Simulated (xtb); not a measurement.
xtb input:

```bash
xtb mol.xyz --gfn 1 --sp --chrg 0 --uhf 1
```
mol.xyz:
```
5

C      0.74148865    -1.28653962    -0.32335225
Se    -0.21388692     0.36606753     0.09144170
H      1.78584965    -1.11162642    -0.05722648
H      0.67976908    -1.50618972    -1.38615624
H      0.35760483    -2.10924229     0.27447826
```

**Question.** Which total energy does the run end on?

**Answer.** -7.01322 Eh (GFN1-xTB).
